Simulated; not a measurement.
System: C₃H₅F, charge 0, singlet. C3H5F (SMILES C1C(C1)F).
B3LYP-D3(BJ)/def2-TZVP minimum from the program:
```
C
F 1 1.3779
H 1 1.0821 2 111.04
C 1 1.4864 3 120.79 2 143.49
H 4 1.0813 1 116.51 3 -142.46
H 4 1.0816 5 115.13 1 -145.52
C 1 1.4864 3 120.79 2 -143.49
H 7 1.0813 1 116.51 3 142.46
H 7 1.0816 8 115.13 1 145.52
```

Property: atomisation energy (electronic, to ground-state atoms), in kcal/mol. Open shells are spin-unrestricted; no spin-orbit coupling. CBS(X,Y): correlation extrapolated as X^-3, Hartree-Fock from the larger set. A bracket is a step between two methods taken in the basis named. The functionals are non-relativistic, so their misses hold any scalar relativity. Double hybrids freeze cores in their MP2 part. 'core' is core correlation in cc-pwCVTZ, 'X2C' scalar relativity in cc-pVTZ-DK, both at CCSD(T). For partners of very few electrons the exact lower level stands in for a higher one.

CCSD(T)/CBS(cc-pVTZ,cc-pVQZ) + [CCSDT(Q) - CCSD(T)]/cc-pVDZ + core + X2C gives 861.3 kcal/mol.

Task: What does PBE/def2-TZVPD give here, and how do the other levels compare?

Result: PBE gives 882.0 kcal/mol, 20.7 kcal/mol above it. Differences of the others: r2SCAN/def2-TZVPD 1.4; B3LYP/def2-TZVPD -7.0; PBE0/def2-TZVPD 5.1; wB97M-V/def2-TZVPD 1.1; B2PLYP/def2-TZVPD -11.6; CCSD(T)/CBS(cc-pVTZ,cc-pVQZ) + core + X2C -0.4 kcal/mol. Nearer than PBE: r2SCAN/def2-TZVPD, B3LYP/def2-TZVPD, PBE0/def2-TZVPD, wB97M-V/def2-TZVPD, B2PLYP/def2-TZVPD, CCSD(T)/CBS(cc-pVTZ,cc-pVQZ) + core + X2C.
